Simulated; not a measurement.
These are frozen-core CCSD(T)/def2-TZVPP // PBE0-D3(BJ)/def2-TZVP values and carry that method's errors.

Input:
```yaml
crystal:
  periodic: [false, false, false]
  atoms:
    - { symbol: O, position_ang: [0.075859, 1.736792, 0.017249] }
    - { symbol: In, position_ang: [0.199699, -0.239972, 0.04566] }
    - { symbol: O, position_ang: [2.016682, -0.900201, 0.424518] }
    - { symbol: S, position_ang: [-1.583868, -1.745012, -0.323283] }
    - { symbol: H, position_ang: [-0.805658, 2.068802, -0.166764] }
    - { symbol: H, position_ang: [2.630865, -0.172026, 0.551957] }
    - { symbol: H, position_ang: [-2.473008, -0.754726, -0.510445] }
basis:
  gaussian: { orbitals: def2-TZVPP }
correlation:
  method: ccsd_t
```

Output:

```
WARN dft: RAYON_NUM_THREADS=2 ignored (pool sized by the plan → 2); use --threads N
Functional definition: HF
1363 factors; integrals over basis functions are off by at most 9.1e-4 eV
mean field evaluation 1: about -20085.9598 eV, gradient 5.7e1 eV
mean field evaluation 2: about -20086.0277 eV, gradient 5.7e1 eV
mean field evaluation 4: about -20091.8343 eV, gradient 3.0e0 eV
mean field evaluation 8: about -20091.8920 eV, gradient 3.0e-1 eV
mean field evaluation 16: about -20091.8927 eV, gradient 1.7e-6 eV
mean field -20091.89266053 eV, -738.3634365004 hartree, gradient 1.7e-6 eV, S^2 0.000000; 0 other end points of the search recorded, 0 dependent functions left out
11 core orbitals not correlated
reference -20091.89266053 eV, -738.3634365004 hartree; 17, 17 occupied and 168, 168 virtual orbitals, 1363 factors
second order -25.88305257 eV of doubles, -0.00000000 eV of singles
cycle   1  -25.39798862 eV  change    4.9e-1 eV  update   1.3e-1
cycle   2  -26.01329491 eV  change   -6.2e-1 eV  update   4.2e-2
cycle   3  -26.17898614 eV  change   -1.7e-1 eV  update   2.5e-2
cycle   4  -26.16802728 eV  change    1.1e-2 eV  update   7.3e-3
cycle   5  -26.16121971 eV  change    6.8e-3 eV  update   3.2e-3
cycle   6  -26.16259409 eV  change   -1.4e-3 eV  update   1.1e-3
cycle   7  -26.16231878 eV  change    2.8e-4 eV  update   4.0e-4
cycle   8  -26.16216661 eV  change    1.5e-4 eV  update   1.3e-4
cycle   9  -26.16223418 eV  change   -6.8e-5 eV  update   5.1e-5
cycle  10  -26.16226272 eV  change   -2.9e-5 eV  update   1.8e-5
perturbative correction -0.99624650 eV, -0.0366113835 hartree
Total energy: -20119.05116975 eV, -739.3614933055 hartree
```

Cost: very roughly 3 core-minutes.
